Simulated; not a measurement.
Results of a calculation; reference values are marked as such.
All-electron atom: Fe3+ in [Ar] 3d5.

Code: a radial shooting solver on a logarithmic mesh with Libxc functionals. Model: scalar-relativistic Kohn-Sham, LDA (Slater exchange, Perdew-Wang correlation), spin-polarised, spherical densities, finite nucleus; open shells are filled with parallel spins first; Fermi nuclear charge, rms radius 3.7377 fm.

Energy parts (eV):
part                      energy
total                 -34510.111
kinetic                34909.468
electron-nucleus      -81739.271
Hartree                13748.566
exchange-correlation   -1428.874

Orbitals (lengths in bohr, moments of r in powers of bohr; r(max) is where P^2 peaks):
orbital  occ.  eigenvalue (eV)       <r^4>   r(max)
1s up       1        -7020.415  0.00005465  0.03834
1s down     1        -7020.398  0.00005464  0.03834
2s up       1        -856.5196     0.01252   0.2230
2s down     1        -853.6888     0.01241   0.2227
2p up       3        -736.3004    0.009558   0.1799
2p down     3        -734.1157    0.009442   0.1797
3s up       1        -132.6972      0.8954   0.6992
3s down     1        -126.9107      0.9211   0.7005
3p up       3         -98.8434       1.203   0.7092
3p down     3         -93.1958       1.262   0.7114
3d up       5         -45.3709       3.146   0.6881
3d down     0         -40.0461       3.901   0.6986
4s up       0         -31.9899       45.02    1.982
4s down     0         -29.9742       52.37    2.041
4p up       0         -24.5354       78.16    2.241
4p down     0         -22.9839       93.86    2.335

The highest occupied level is 3d up at -45.371 eV. Spin moment in Bohr magnetons: 5.

Run time: the run behind this took 0.1 s of wall time on one thread (processor not recorded).
